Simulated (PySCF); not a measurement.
## Relativistic terms along the 18-electron series

Hartree-Fock calculated with PySCF 2.14 for the closed shells 1s1/2, 2s1/2, 2p1/2, 2p3/2, 3s1/2, 3p1/2, 3p3/2, each ion in its own even-tempered s, p basis with a Gaussian nucleus. DC is four-component Dirac-Coulomb; Gaunt and Breit enter at first order (for levels, after relaxing the spinors in their mean field); X2C-1e keeps the bare 1/r₁₂; QED is absent.

| ion | E(DC) (hartree) | DC − non-relativistic (hartree) | X2C-1e − DC (hartree) | Gaunt (hartree) | Breit (hartree) |
| --- | --- | --- | --- | --- | --- |
| Cr⁶⁺ | -1040.363 | -6.499 | 0.1289 | 0.3913 | 0.3577 |
| Ga¹³⁺ | -1868.141 | -19.58 | 0.2952 | 0.9349 | 0.8494 |
| Sr²⁰⁺ | -2949.953 | -46.90 | 0.5667 | 1.847 | 1.672 |
| Cd³⁰⁺ | -4952.942 | -127.8 | 1.194 | 3.998 | 3.611 |
| Ce⁴⁰⁺ | -7525.372 | -289.2 | 2.190 | 7.454 | 6.728 |
| Eu⁴⁵⁺ | -9039.499 | -414.4 | 2.864 | 9.792 | 8.838 |
| Er⁵⁰⁺ | -10715.476 | -579.4 | 3.681 | 12.61 | 11.38 |
| W⁵⁶⁺ | -12953.480 | -842.8 | 4.886 | 16.72 | 15.10 |
| Tl⁶³⁺ | -15902.509 | -1266 | 6.671 | 22.67 | 20.49 |
| Cm⁷⁸⁺ | -23648.011 | -2792 | 12.50 | 40.82 | 37.01 |

Question: With what power of Z does each term grow between Z = 31 and Z = 96?

Answer: DC − non-relativistic: 4.39; X2C-1e − DC: 3.31; Gaunt: 3.34; Breit: 3.34. One-electron relativistic terms scale as Z⁴α² at low Z and faster as Zα grows; two-electron ones (picture change, Gaunt, Breit) as Z³α².

Cost: 10 timed runs behind this needed 1.9 to 4.7 min of wall time each (median 2.8 min), on one thread of various Arm Neoverse and Intel Xeon processors. The hosts were shared, so the times are rough.
